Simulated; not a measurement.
Species: Bk9+. Configuration: [Hg] 5f6 6p2 (the NIST ground configuration).

All-electron calculation, scalar-relativistic Kohn-Sham, LB94 model potential, spin-polarised, spherical densities, finite nucleus; open shells are filled with parallel spins first (spin-orbit coupling, left out, can overturn this in heavy ions); Fermi nuclear charge, rms radius 5.82 fm (estimated from 0.836 A^(1/3) + 0.57 fm). Program: a radial shooting solver on a logarithmic mesh with Libxc functionals.

Energy parts (hartree):
| part | energy |
|---|---|
| kinetic | 38613.8895 |
| electron-nucleus | -81534.0629 |
| Hartree | 11406.8825 |
(The LB94 potential has no energy functional, so no total or exchange-correlation energy is given.)

Orbitals (lengths in bohr, moments of r in powers of bohr; <r^-3> diverges for s and p1/2; r(90%) holds 90 % of the orbital's charge):
orbital	occ.	eigenvalue (hartree)	<r^4>	r(90%)	<r^-3>
1s up	1	-4873.024	1.462e-07	0.0234	-
1s down	1	-4873.024	1.462e-07	0.0234	-
2s up	1	-935.3026	0.00001946	0.0826	-
2s down	1	-935.3009	0.00001946	0.0826	-
2p up	3	-763.2635	0.00001873	0.0818	60040
2p down	3	-763.2604	0.00001873	0.0818	60040
3s up	1	-244.3881	0.0006843	0.200	-
3s down	1	-244.3752	0.0006841	0.200	-
3p up	3	-197.2329	0.0008498	0.212	14860
3p down	3	-197.2174	0.0008495	0.212	14860
3d up	5	-159.4759	0.0006609	0.200	1570
3d down	5	-159.4652	0.0006606	0.200	1570
4s up	1	-68.13976	0.01351	0.420	-
4s down	1	-68.10813	0.01353	0.420	-
4p up	3	-52.81199	0.01921	0.459	3998
4p down	3	-52.79051	0.01924	0.459	3992
4d up	5	-38.46448	0.02363	0.485	390.1
4d down	5	-38.44632	0.02368	0.486	389.5
4f up	7	-23.67894	0.02472	0.492	89.68
4f down	7	-23.65528	0.02478	0.492	89.57
5s up	1	-19.51049	0.2233	0.843	-
5s down	1	-19.50031	0.2221	0.842	-
5p up	3	-14.58599	0.3717	0.959	1024
5p down	3	-14.55920	0.3692	0.958	1030
5d up	5	-9.72479	0.6919	1.12	83.85
5d down	5	-9.68302	0.6839	1.12	84.60
5f up	6	-5.18483	2.262	1.53	11.89
5f down	0	-5.12137	2.208	1.51	12.14
6s up	1	-6.92631	3.815	1.71	-
6s down	1	-6.84660	3.775	1.71	-
6p up	2	-5.51293	6.945	1.99	234.8
6p down	0	-5.42284	6.946	1.99	236.9

The highest occupied level is 5f up at -141.09 eV. The configuration is held as typed, so some empty levels lie below it. Summed over all electrons, <r^2> = 29.81 bohr^2, which gives a Langevin (diamagnetic) susceptibility term of -23.6 x 10^-6 cm^3/mol. The electron density at the nucleus is 1.057e+07 e/bohr^3 (large components only). The spin density at the nucleus is -64.86 e/bohr^3 (1s -5.44, 2s 6.91, 3s -20.49, 4s 42.60, 5s -55.79, 6s -32.65). The density falls to 0.001 e/bohr^3 at r = 2.69 bohr. For comparison, the ionisation energy in NIST's Atomic Spectra Database is 147 eV (theoretical). In exact Kohn-Sham theory the highest level is minus the ionisation energy, but local and semilocal functionals leave it too shallow, through self-interaction and a potential that decays too fast; potentials with the right tail come closer.

The run behind this took 0.4 s of wall time on one thread (processor not recorded).
